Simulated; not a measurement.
The O5–H6 bond of BFH4O (SMILES BF.O) is stretched (multiplicity 1, the rest rigid).
Geometry at rest (charge 0, multiplicity 1):
| atom | x (Å) | y (Å) | z (Å) |
|---|---|---|---|
| B | -0.6971 | 0.2421 | 0.1535 |
| H | -0.9335 | 0.3911 | 1.3210 |
| H | -1.5498 | -0.1785 | -0.5795 |
| F | 0.1568 | 1.1684 | -0.4011 |
| O | 0.3463 | -1.1962 | 0.2463 |
| H | 1.1241 | -0.9713 | 0.7764 |
| H | 0.6629 | -1.3976 | -0.6458 |

Cores are frozen in the correlated methods.

The values were computed with an electronic-structure code (Gaussian basis) for Hartree–Fock, density functionals and correlated methods. Values without a source in brackets are computed.

FIC-MRCISD+Q on CASSCF(4,3)/cc-pVTZ, total energies (hartree):

```csv
R (Å),CASSCF,MRCISD,weight c² of the reference
0.968,-201.457399,-202.022050,0.89744
1.694,-201.334754,-201.888408,0.89628
3.097,-201.285070,-201.826466,0.89866
```

### Question
Add the Davidson correction (E_MRCISD − E_CASSCF)(1 − c²)/c² and give the energies above the first point at the three levels.

### Answer

Corrections (hartree): -0.064529, -0.064068, -0.061055. Above the first point (kcal/mol):
- R = 1.694 Å: CASSCF 77.0, MRCISD 83.9, with the correction 84.2
- R = 3.097 Å: CASSCF 108.1, MRCISD 122.7, with the correction 124.9

Doubts at one or more of the structures used: active orbitals that take no part (FIC-MRCISD+Q on CASSCF(4,3)/cc-pVTZ).

The program is a code for electronic structure.
